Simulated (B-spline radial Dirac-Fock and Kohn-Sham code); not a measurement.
**Magnetic form factor of the 5f shell of Np**

System: atomic neptunium, configuration 1s2 2s2 2p6 3s2 3p6 3d10 4s2 4p6 4d10 4f14 5s2 5p6 5d10 5f6 6s2 6p6 6d1 (not the ground configuration).

Calculated with a radial finite-basis atomic code, using configuration-average Dirac-Fock orbitals. ⟨j_K⟩ is the integral of the 5f radial density with the spherical Bessel function j_K(4πsr), s = sin θ/λ.

```
s (Å⁻¹)     ⟨j0⟩     ⟨j2⟩    ⟨j4⟩    ⟨j6⟩
      0   1.0000   0.0000  0.0000  0.0000
   0.05   0.9316   0.0263  0.0007  0.0000
    0.1   0.7767   0.0791  0.0065  0.0007
   0.15   0.6024   0.1282  0.0178  0.0031
    0.2   0.4414   0.1631  0.0319  0.0071
   0.25   0.3060   0.1823  0.0466  0.0123
    0.3   0.1991   0.1875  0.0605  0.0182
   0.35   0.1191   0.1818  0.0722  0.0245
    0.4   0.0622   0.1683  0.0813  0.0307
   0.45   0.0240   0.1500  0.0874  0.0367
    0.5   0.0003   0.1294  0.0905  0.0421
    0.6  -0.0180   0.0881  0.0890  0.0504
    0.7  -0.0157   0.0532  0.0800  0.0548
    0.8  -0.0061   0.0276  0.0670  0.0555
    0.9   0.0039   0.0110  0.0527  0.0531
      1   0.0114   0.0017  0.0391  0.0484
    1.1   0.0157  -0.0025  0.0273  0.0424
    1.2   0.0173  -0.0033  0.0178  0.0359
    1.4   0.0153  -0.0002  0.0055  0.0232
    1.6   0.0103   0.0040  0.0002  0.0131
```

Radial moments of the shell: ⟨r²⟩ = 4.065, ⟨r⁴⟩ = 72.99, ⟨r⁶⟩ = 4233 in powers of bohr.
